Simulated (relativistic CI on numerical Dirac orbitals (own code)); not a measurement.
## Inner-shell lines of Ag¹⁵⁺

Computed by Dirac-Coulomb-Breit CI, KLI orbitals optimised for each configuration, model QED (radiative potential, 1s self-energy scaled to tabulated hydrogen-like ionisation energies), valence Slater integrals scaled by 0.9 (own radial code, finite nucleus).

Configuration list (outside the closed core [Ar]): 3d10 4s2 4p2, 3d9 4s2 4p3, 3d9 4s2 4p2 4f, 3d9 4s2 4p2 5p, 3d9 4s 4p4, 3d10 4s 4p3. Levels of other configurations are missing.

The table holds the strongest lines. The upper levels have an inner-shell vacancy. Auger decay, open to those above the ionisation limit, is not computed, and radiative decays to configurations outside the model are missing too. Absolute energies can be off by a few tenths of a per cent, so close lines can change order. LS names give the leading component, which can be well under half, for lower levels too. Brackets number the levels in order of energy.

```
E (eV)                       Upper                  Lower   A (s⁻¹)  gA (s⁻¹)
508.44  3d9 4s2 4p2 4f 3D°_3 [336]  3d10 4s2 4p2 3P_2 [3]  2.39e+12  1.68e+13
508.49  3d9 4s2 4p2 4f 3D°_1 [245]  3d10 4s2 4p2 3P_0 [1]  1.26e+13  3.79e+13
508.61  3d9 4s2 4p2 4f 3P°_1 [315]  3d10 4s2 4p2 3P_1 [2]  6.01e+12  1.80e+13
508.86  3d9 4s2 4p2 4f 3P°_0 [318]  3d10 4s2 4p2 3P_1 [2]  8.90e+12  8.90e+12
509.15  3d9 4s2 4p2 4f 1P°_1 [345]  3d10 4s2 4p2 3P_2 [3]  6.89e+12  2.07e+13
509.25  3d9 4s2 4p2 4f 1F°_3 [346]  3d10 4s2 4p2 3P_2 [3]  1.04e+13  7.26e+13
509.27  3d9 4s2 4p2 4f 3P°_2 [347]  3d10 4s2 4p2 3P_2 [3]  1.06e+13  5.28e+13
509.35  3d9 4s2 4p2 4f 3F°_3 [380]  3d10 4s2 4p2 1D_2 [4]  2.46e+12  1.72e+13
509.36  3d9 4s2 4p2 4f 3D°_2 [323]  3d10 4s2 4p2 3P_1 [2]  5.77e+12  2.88e+13
509.56  3d9 4s2 4p2 4f 3D°_1 [326]  3d10 4s2 4p2 3P_1 [2]  5.69e+12  1.71e+13
509.80  3d9 4s2 4p2 4f 1F°_3 [381]  3d10 4s2 4p2 1D_2 [4]  1.15e+13  8.03e+13
509.84  3d9 4s2 4p2 4f 1D°_2 [329]  3d10 4s2 4p2 3P_1 [2]  4.26e+12  2.13e+13
509.86  3d9 4s2 4p2 4f 3D°_1 [350]  3d10 4s2 4p2 3P_2 [3]  3.69e+12  1.11e+13
509.98  3d9 4s2 4p2 4f 1P°_1 [389]  3d10 4s2 4p2 1S_0 [5]  1.51e+13  4.54e+13
510.07  3d9 4s2 4p2 4f 1D°_2 [382]  3d10 4s2 4p2 1D_2 [4]  1.27e+13  6.37e+13
510.21  3d9 4s2 4p2 4f 1P°_1 [383]  3d10 4s2 4p2 1D_2 [4]  1.64e+13  4.91e+13
510.22  3d9 4s2 4p2 4f 3P°_0 [335]  3d10 4s2 4p2 3P_1 [2]  7.21e+12  7.21e+12
510.69  3d9 4s2 4p2 4f 3F°_2 [385]  3d10 4s2 4p2 1D_2 [4]  1.35e+12  6.74e+12
510.78  3d9 4s2 4p2 4f 3P°_1 [358]  3d10 4s2 4p2 3P_2 [3]  4.98e+12  1.49e+13
511.94  3d9 4s2 4p2 4f 1D°_2 [364]  3d10 4s2 4p2 3P_2 [3]  1.45e+12  7.23e+12
```

Time and hardware: the calculation behind this took 1.3 s of wall time on one thread (processor not recorded).
